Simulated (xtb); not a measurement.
xtb input (GFN2-xTB):

```bash
xtb mol.xyz --gfn 2 --ohess tight --chrg -1 --uhf 1
```
mol.xyz:
```
7

C      0.67562120    -0.03405539    -0.10724949
C     -0.42935570     0.89283706    -0.35628665
O     -1.58725706     0.45958164     0.07513953
H      0.51121876    -1.02874050    -0.55847423
H      1.61124256     0.35202798    -0.48824383
H      0.80333592    -0.23796075     1.00074530
H     -1.58847663    -0.40417236     0.50987747
```

Output:

```
           -------------------------------------------------
          |                Calculation Setup                |
           -------------------------------------------------

           -------------------------------------------------
          |                 G F N 2 - x T B                 |
           -------------------------------------------------

        Reference                      10.1021/acs.jctc.8b01176
      * Hamiltonian:
        H0-scaling (s, p, d)           1.850000    2.230000    2.230000
        zeta-weighting                 0.500000
      * Dispersion:
        s8                             2.700000
        a1                             0.520000
        a2                             5.000000
        s9                             5.000000
      * Repulsion:
        kExp                           1.500000    1.000000
        rExp                           1.000000
      * Coulomb:
        alpha                          2.000000
        third order                    shell-resolved
        anisotropic                    true
        a3                             3.000000
        a5                             4.000000
        cn-shift                       1.200000
        cn-exp                         4.000000
        max-rad                        5.000000

          ...................................................
          :                      SETUP                      :
          :.................................................:
          :  # basis functions                  16          :
          :  # atomic orbitals                  16          :
          :  # shells                           10          :
          :  # electrons                        19          :
          :  max. iterations                   250          :
          :  Hamiltonian                  GFN2-xTB          :
          :  restarted?                      false          :
          :  GBSA solvation                  false          :
          :  PC potential                    false          :
          :  electronic temp.          300.0000000     K    :
          :  accuracy                    1.0000000          :
          :  -> integral cutoff          0.2500000E+02      :
          :  -> integral neglect         0.1000000E-07      :
          :  -> SCF convergence          0.1000000E-05 Eh   :
          :  -> wf. convergence          0.1000000E-03 e    :
          :  Broyden damping             0.4000000          :
          :  net charge                         -1          :
          :  unpaired electrons                  1          :
          ...................................................

 iter      E             dE          RMSdq      gap      omega  full diag
   1    -10.4251215 -0.104251E+02  0.492E+00    8.23       0.0  T
   2    -10.4673772 -0.422556E-01  0.278E+00    7.22       1.0  T
   3    -10.4679840 -0.606846E-03  0.136E+00    7.27       1.0  T
   4    -10.4681487 -0.164664E-03  0.129E-01    7.24       1.0  T
   5    -10.4681557 -0.699429E-05  0.615E-02    7.23       1.0  T
   6    -10.4681565 -0.881325E-06  0.147E-02    7.23       2.6  T
[...]

      molecular mass/u    :       44.0526397
   center of mass at/Å    :       -0.5141976       0.3887166      -0.0899566
  moments of inertia/u·Å² :        0.1184017E+02   0.5188189E+02   0.6054542E+02
rotational constants/cm⁻¹ :        0.1423766E+01   0.3249233E+00   0.2784295E+00

 * 4 selected distances

     #   Z          #   Z                                           value/Å
     1   6 C        4   1 H                                       1.1223502
     1   6 C        5   1 H                                       1.0998795
     1   6 C        6   1 H                                       1.1225963 (max)
     3   8 O        7   1 H                                       0.9643059 (min)

 * 2 distinct bonds (by element types)

   Z      Z             #   av. dist./Å        max./Å        min./Å
   1 H    6 C           3     1.1149420     1.1225963     1.0998795
   1 H    8 O           1     0.9643059     0.9643059     0.9643059

           -------------------------------------------------
          |               Frequency Printout                |
           -------------------------------------------------
 projected vibrational frequencies (cm⁻¹)
eigval :       -0.00    -0.00    -0.00     0.00     0.00     0.00
eigval :      137.65   239.18   424.65   732.78   878.27   904.20
eigval :      955.81  1127.82  1368.33  1500.99  1522.20  2440.36
eigval :     2558.55  2874.85  3483.43
 reduced masses (amu)
   1: 11.88   2: 11.50   3: 10.33   4: 12.43   5: 12.62   6:  9.36   7:  1.47   8:  4.65
   9:  9.40  10: 11.96  11:  3.44  12: 11.78  13:  3.58  14:  4.98  15:  2.51  16:  1.77
  17:  1.71  18:  1.85  19:  1.38  20:  1.63  21:  1.90
 IR intensities (km·mol⁻¹)
   1:  7.38   2: 18.21   3: 17.93   4: 32.47   5: 18.84   6: 22.37   7: 47.00   8: 38.82
   9:  1.55  10: 88.43  11:  0.00  12: 80.66  13: 23.94  14:  7.15  15: 87.28  16: 20.90
Molecule has the following symmetry elements: (sigma)
It seems to be the Cs point group
  17: 18.99  18:410.31  19:331.79  20:215.92  21: 68.93
 Raman intensities (Ä⁴*amu⁻¹)
   1:  0.00   2:  0.00   3:  0.00   4:  0.00   5:  0.00   6:  0.00   7:  0.00   8:  0.00
   9:  0.00  10:  0.00  11:  0.00  12:  0.00  13:  0.00  14:  0.00  15:  0.00  16:  0.00
  17:  0.00  18:  0.00  19:  0.00  20:  0.00  21:  0.00
 output can be read by thermo (or use thermo option).
 writing <g98.out> molden fake output.
 recommended (thermochemical) frequency scaling factor: 1.0
           -------------------------------------------------
          |             Thermodynamic Functions             |
           -------------------------------------------------

cs  symmetry found (for desy threshold:  0.10E+00) used in thermo

          ...................................................
          :                      SETUP                      :
          :.................................................:
          :  # frequencies                          15      :
          :  # imaginary freq.                       0      :
          :  linear?                             false      :
          :  only rotor calc.                    false      :
          :  symmetry                               cs      :
          :  rotational number                       1      :
          :  scaling factor                  1.0000000      :
          :  rotor cutoff                   50.0000000 cm⁻¹ :
          :  imag. cutoff                  -20.0000000 cm⁻¹ :
          :.................................................:

    mode    ω/cm⁻¹     T·S(HO)/kcal·mol⁻¹    T·S(FR)/kcal·mol⁻¹   T·S(vib)
   ------------------------------------------------------------------------
       1    137.65    -0.84564 ( 98.29%)    -0.75567 (  1.71%)    -0.84410
       2    239.18    -0.53933 ( 99.81%)    -0.59237 (  0.19%)    -0.53943
   ------------------------------------------------------------------------

   temp. (K)  partition function   enthalpy   heat capacity  entropy
                                   cal/mol     cal/K/mol   cal/K/mol   J/K/mol
 298.15  VIB   3.72                 1097.510      7.839      6.287
         ROT  0.147E+05              888.752      2.981     22.054
         INT  0.548E+05             1986.262     10.820     28.341
         TR   0.283E+27             1481.254      4.968     37.257
         TOT                        3467.5162    15.7881    65.5984   274.4638

       T/K    H(0)-H(T)+PV         H(T)/Eh          T*S/Eh         G(T)/Eh
   ------------------------------------------------------------------------
    298.15    0.552584E-02    0.537070E-01    0.311679E-01    0.225391E-01
   ------------------------------------------------------------------------

         :::::::::::::::::::::::::::::::::::::::::::::::::::::
         ::                  THERMODYNAMIC                  ::
         :::::::::::::::::::::::::::::::::::::::::::::::::::::
         :: total free energy         -10.370013484564 Eh   ::
         ::.................................................::
         :: total energy              -10.392552551974 Eh   ::
         :: zero point energy           0.048181160596 Eh   ::
         :: G(RRHO) w/o ZPVE           -0.025642093186 Eh   ::
         :: G(RRHO) contrib.            0.022539067410 Eh   ::
         :::::::::::::::::::::::::::::::::::::::::::::::::::::

optimized geometry written to: xtbopt.xyz

           -------------------------------------------------
          | TOTAL ENERGY              -10.392552551974 Eh   |
          | TOTAL ENTHALPY            -10.338845552504 Eh   |
          | TOTAL FREE ENERGY         -10.370013484564 Eh   |
          | GRADIENT NORM               0.000146293378 Eh/α |
          | HOMO-LUMO GAP               6.404088866174 eV   |
           -------------------------------------------------

------------------------------------------------------------------------
------------------------------------------------------------------------
 total:
Note: The following floating-point exceptions are signalling: IEEE_DENORMAL
normal termination of xtb
 SCF:
 ANC optimizer:
 analytical hessian:
```
